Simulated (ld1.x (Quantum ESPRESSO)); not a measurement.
Pseudopotential generation for hafnium (Hf): ultrasoft, LDA (PZ), scalar-relativistic.

- Element: Hf
- Generator: ld1.x (Quantum ESPRESSO) 7.5
- Type: ultrasoft
- Functional: LDA (PZ)
- Relativity: scalar-relativistic
- Frozen core: [Kr] 4d10 4f14
- Valence charge: 12
- Reference configuration: 5s2 5p6 5d2 6s1.75 6p0.25
- Partial waves: 5s (bound): rcut 1.55, rcutus 2.00 bohr; 6s (bound): rcut 1.55, rcutus 2.00 bohr; 5p (bound): rcut 1.75, rcutus 2.05 bohr; 6p (bound): rcut 1.75, rcutus 2.05 bohr; 5d (bound): rcut 1.60, rcutus 2.10 bohr; 5d channel at 0.1 Ry: rcut 1.60, rcutus 2.10 bohr
- Local potential: all-electron potential smoothed inside 2.00 bohr (lloc = -1)
- Core correction: none
- Augmentation charge: PSQ, inside the norm-conserving radii

All-electron outer shells of the reference configuration (LDA (PZ), scalar-relativistic, ld1.x):

| shell | level (eV) | outermost node (bohr) | outermost maximum (bohr) |
| --- | --- | --- | --- |
| 4d | -206.85 | 0.23 | 0.47 |
| 5s | -67.55 | 0.55 | 1.01 |
| 5p | -36.09 | 0.60 | 1.16 |
| 4f | -17.42 | – | 0.45 |
| 6s | -5.52 | 1.37 | 2.85 |
| 5d | -3.19 | 0.67 | 1.69 |
| 6p | -1.66 | 1.66 | 4.00 |

What the tests gave:

```json
{"Configuration tests": "test run stopped at test 6 of 9 (negative rho)", "Lowest eigenvalue of the overlap operator": "-13.47 (p channel); it is negative, so in a basis up to 400 Ry S is not positive definite and the file is unfit for use", "Density cutoff estimated by the generator": "197 Ry"}
```

The ghost test of this file was not conclusive. Its overlap operator is not positive definite in a basis up to 400 Ry (lowest eigenvalue p -13.47), so the file is unfit for use: the generalised eigenproblem breaks down once the basis is large enough, and its test numbers describe a broken file.

Generation and tests took about 7.6 s on one core of a shared server CPU.
